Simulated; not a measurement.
At-, configuration [Rn].

All-electron calculation, scalar-relativistic Kohn-Sham, PBE, spin-polarised, spherical densities, finite nucleus; Fermi nuclear charge, rms radius 5.5391 fm; hard spherical wall at 4 bohr. Program: a radial shooting solver on a logarithmic mesh with Libxc functionals.

Energy parts (eV):
| part | energy |
|---|---|
| total | -622028.46 |
| kinetic | 710258.88 |
| electron-nucleus | -1559924.19 |
| Hartree | 238844.97 |
| exchange-correlation | -11208.12 |

Orbitals (lengths in bohr, moments of r in powers of bohr; r(max) is where P^2 peaks):
orbital  occ.  eigenvalue (eV)    r(max)       <r^4>      <r^2>
1s          2        -95837.32  0.009303   2.954e-07  0.0003253
2s          2        -17360.16   0.05433  0.00004198   0.004911
2p          6        -14768.38   0.04556  0.00003569   0.004236
3s          2        -4221.181    0.1533    0.001496    0.03151
3p          6        -3485.453    0.1542    0.001698    0.03294
3d         10        -2767.657    0.1257    0.001304    0.02731
4s          2        -979.3873    0.3435     0.03185     0.1489
4p          6        -738.3341    0.3636     0.04310     0.1713
4d         10        -469.4120    0.3684     0.05658     0.1904
4f         14        -175.2231    0.3276     0.08106     0.2073
5s          2        -167.3391    0.7364      0.6923     0.6972
5p          6         -97.9358    0.8201       1.201     0.9046
5d         10         -21.1186    0.9670       3.628      1.487
5f          0          31.8005     2.352       39.00      5.443
6s          2          -2.8414     1.753       22.97      4.118
6p          6          10.5715     2.159       36.69      5.379
6d          0          27.6077     2.645       54.51      6.697
7s          0          36.4801     3.012       62.99      6.903

The highest occupied level is 6p at 10.572 eV. Summed over all electrons, <r^2> = 68.90 bohr^2, which gives a Langevin (diamagnetic) susceptibility term of -54.6 x 10^-6 cm^3/mol. The electron density at the nucleus is 3.807e+06 e/bohr^3 (large components only). The density falls to 0.001 e/bohr^3 at r = 3.73 bohr. The pressure on the wall is 184 GPa.

The run behind this took 0.32 s (wall time) on one thread (processor not recorded).
